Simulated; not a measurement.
Q: Predict a relaxed structure of NiBr2(IH)2 (C₆H₈Br₂N₄Ni), charge 0, triplet, at PBE-D4/def2-SVP.

A: 
Cartesian coordinates in Å:
```
Br 0.3991 -0.0904 -3.1583
Br 0.4342 3.1365 0.3461
C 1.6133 0.1247 -0.1312
C 3.0984 -0.5806 1.4381
C 3.0893 -1.5117 0.4244
C -1.4182 0.5885 -0.5273
C -3.3992 -0.5208 -0.4213
C -3.3902 0.4140 0.5890
N 2.1913 0.3969 1.0673
N 2.1757 -1.0527 -0.5084
N -2.1885 -0.3850 -1.0784
N -2.1720 1.0645 0.4975
Ni 0.3215 1.1754 -1.0850
H 1.9612 1.2803 1.5431
H 3.6748 -0.5443 2.3672
H 3.6563 -2.4396 0.3042
H 1.9316 -1.4511 -1.4256
H -1.8503 -0.8726 -1.9196
H -4.1639 -1.2464 -0.7141
H -4.1453 0.6556 1.3429
H -1.8193 1.8586 1.0494
```
Point group C2v (tolerance 0.1 Å). The metal has 4 neighbours: Br 2.43 Å, Br 2.43 Å, C 1.92 Å, C 1.92 Å. This is one stationary point.

Cost: the PBE-D4/def2-SVP relaxation behind this (21 atoms in its input) took 23 s (wall time) on one NVIDIA H100 GPU, with 2 threads of AMD EPYC 7R13. The host and GPU were shared with other jobs. The program was a development build.
